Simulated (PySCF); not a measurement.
Isomers of C5H8O2S. The calculation used PySCF 2.14.0, PBE0-D3(BJ)/def2-SVP geometry optimisation, gas phase. Energies are electronic, without zero-point or thermal terms, for one conformer each. No frequencies were run at this level. Point groups hold within 0.08 Å.

Problem. Order them by energy at this level, lowest first, and give relative energies in kJ/mol.
A. `[CH3:1][C:2]#[C:3][CH2:4][S:5]([CH3:6])(=[O:7])=[O:8]` with C3–C4–S5–C6 60°
B. `[CH2:1]=[CH:2]/[CH:3]=[CH:4]/[S:5]([CH3:6])(=[O:7])=[O:8]` with C1–C2–C3–C4 -179°, C3–C4–S5–C6 115°

Solution. B (0.0), A (44.8).

As drawn, the lower has a C=C bond outside aromatic rings, which the higher lacks; the higher has a C≡C bond, which the lower lacks.

```csv
SMILES,E (Eh),E rel (kJ/mol),dipole (D),point group,"A, B, C (MHz)"
C=C/C=C/S(C)(=O)=O,-742.97395,0.0,4.79,C1,"4147, 838.7, 826.9"
CC#CCS(C)(=O)=O,-742.95689,44.8,4.96,C1,"3793, 892.7, 868.7"
```

Problem. How do the relative energies change in single points at CAM-B3LYP/def2-SVPD (no added dispersion term) on the same geometries?

Solution. 
```json
{"SMILES": "C=C/C=C/S(C)(=O)=O", "PBE0-D3(BJ)/def2-SVP (kJ/mol)": "0.0", "CAM-B3LYP/def2-SVPD (kJ/mol)": "0.0", "shift": "0.0"}
{"SMILES": "CC#CCS(C)(=O)=O", "PBE0-D3(BJ)/def2-SVP (kJ/mol)": "44.8", "CAM-B3LYP/def2-SVPD (kJ/mol)": "47.0", "shift": "+2.2"}
```

Each column counts from its own lowest isomer. The order is unchanged; the largest shift is 2.2 kJ/mol.

Wall times with 16 atoms in the input: PBE0-D3(BJ)/def2-SVP geometry optimisation (2 runs), 1.8 min each; TDDFT CAM-B3LYP/def2-SVPD (2 runs), 52 s to 4.5 min each. They ran on one thread (processor not recorded). The times give a sense of scale, and aren't a controlled comparison.
